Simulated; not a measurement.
Reaction (isomerisation): `COB[SiH2][SiH3]` → `CB(O)[SiH2][SiH3]`

Calculated with an electronic-structure code (gas phase, PBE0-D4/def2-TZVP geometries, no zero-point term in ΔE). CCSD(T)/CBS is the MP2 limit (def2-TZVPP, def2-QZVPP) plus CCSD(T) − MP2 in def2-TZVPP, frozen cores. Functionals use def2-TZVPP. B3LYP here is the variant with VWN-RPA as its local correlation; programs differ in this. One conformer a species, not always the lowest.

`COB[SiH2][SiH3]`:

```xyz
14

C    -2.422   -1.032    1.161
O    -1.407   -0.092    0.855
B    -0.108   -0.420    0.819
Si    1.234    0.996    0.292
Si    1.749    0.721   -1.978
H    -3.110   -1.091    0.315
H    -2.970   -0.682    2.037
H    -1.997   -2.019    1.360
H     0.218   -1.559    1.057
H     0.731    2.385    0.492
H     2.506    0.842    1.056
H     2.310   -0.638   -2.220
H     2.746    1.725   -2.440
H     0.521    0.865   -2.808
```

`CB(O)[SiH2][SiH3]`:

Z-matrix (Å, degrees):
```
C
B 1 1.563
H 1 1.093 2 112.7
H 1 1.096 2 110.5 3 -121.6
H 1 1.096 2 110.7 3 122.0
O 2 1.358 1 117.9 3 1.3
Si 2 2.042 1 121.6 3 179.6
H 6 0.961 2 114.2 1 -179.6
Si 7 2.341 2 110.2 1 -69.0
H 7 1.497 2 111.4 1 171.1
H 7 1.492 2 111.7 1 50.7
H 9 1.489 7 110.2 2 -60.1
H 9 1.488 7 112.0 2 179.3
H 9 1.489 7 109.9 2 58.8
```

| species | B3LYP-D4 energy (Eh) |
| --- | --- |
| `COB[SiH2][SiH3]` | -722.73842 |
| `CB(O)[SiH2][SiH3]` | -722.77422 |

Q: Work out ΔE.

A: ΔE = (-722.77422) − (-722.73842) = -0.03580 Eh = -22.5 kcal/mol. CCSD(T)/CBS gives -23.8 kcal/mol.

Largest T1 diagnostic among the species: 0.015.

The D4 term adds −0.8 kcal/mol with B3LYP and −0.5 kcal/mol with PBE0; it sums over pairs of atoms, weighted by their polarisabilities, and B3LYP, whose exchange is more repulsive, gets the larger term. In def2-TZVPP, CCSD(T) changes the Hartree–Fock value by −3.2 kcal/mol (the triples alone add −0.2 kcal/mol) and MP2 changes it by −4.6 kcal/mol.

Wall-clock times of runs on species here (14 atoms): PBE0-D4/def2-TZVPP single point (2 runs), 3 to 4.1 s each; B3LYP-D4/def2-TZVPP single point (2 runs), 4.8 to 6.5 s each; MP2/def2-QZVPP single point (2 runs), 25 to 33 s each; PBE0-D4/def2-TZVP relaxation (2 runs), 29 to 33 s each; CCSD(T)/def2-TZVPP single point (2 runs), 7.2 to 16 min each. They ran on 4 threads of Arm Neoverse V2 or Intel Xeon Platinum 8488C. The hosts were shared, and the program was a development build.
